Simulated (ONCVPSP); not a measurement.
Scattering properties, ONCV potential for N (Z = 7)

ONCVPSP 4.0.1 input, shortened (lines: element, Z, core and valence counts, functional; n l f; lmax; l rc ep ncon nbas qcut; lloc lpopt rc5 dvloc0; l nproj debl; icmod fcfact rcfact), PBE, scalar-relativistic:

```
  N 7.00    1    2        4      upf
    1    0    2.00
    2    0    2.00
    2    1    3.00
    2
    0    1.10    0.00    4    7    6.50
    1    2.25    0.00    4    9    7.30
    2    2.45    0.42    4    8    3.90
    0    5    1.10    0.00
    0    0    1.40
    1    1    2.10
    2    1    3.60
    3    3.50    1.25
```

The phase is arctan(r·R′/R) of the radial function R(r), unwrapped; energies in Ha, scanned from -2 to 5 Ha. A pole is an energy at which the radial function vanishes at the test radius. The pseudo phase is shifted by a multiple of π to meet the all-electron one at the reference energy, and phase errors are pseudo minus all-electron; the curves can meet again beyond the range given. Levels narrower than the energy grid can be missing from the lists of poles.

Task: For each channel, where are the poles, and over which energies does the pseudopotential scatter like the atom?

Result:

| channel | radius (bohr) | reference energy (Ha) | poles, all-electron | poles, pseudo | unbroken range about the reference energy with phases within 0.05 rad | phase error 1 Ha above the reference energy (rad) |
| --- | --- | --- | --- | --- | --- | --- |
| s | 1.12 | -0.68 | 3.16 | 2.88 | below 4.3 | -0.003 |
| p | 2.29 | -0.26 | -0.04, 2.90 | -0.04, 3.40 | below 0.5 | +0.126 |
| d | 2.49 | 0.42 | 1.72 | 1.76, 4.70 | below 2.4 | +0.005 |

Phases in the p channel:

```tsv
E (Ha)	all-electron	pseudo
-1.98	1.278	1.278
-1.62	1.231	1.232
-1.26	1.153	1.154
-0.90	0.983	0.986
-0.54	0.261	0.269
-0.18	-1.368	-1.367
0.18	-1.774	-1.763
0.54	-2.116	-2.066
0.90	-2.969	-2.725
1.26	-4.032	-3.822
1.62	-4.390	-4.290
1.98	-4.538	-4.472
2.34	-4.623	-4.568
2.70	-4.684	-4.630
3.06	-4.736	-4.676
3.42	-4.788	-4.715
3.78	-4.852	-4.751
4.14	-4.953	-4.788
4.50	-5.179	-4.832
4.86	-6.060	-4.892
```

The ONCVPSP run behind this took 1.4 s (wall time) on one thread (processor not recorded).
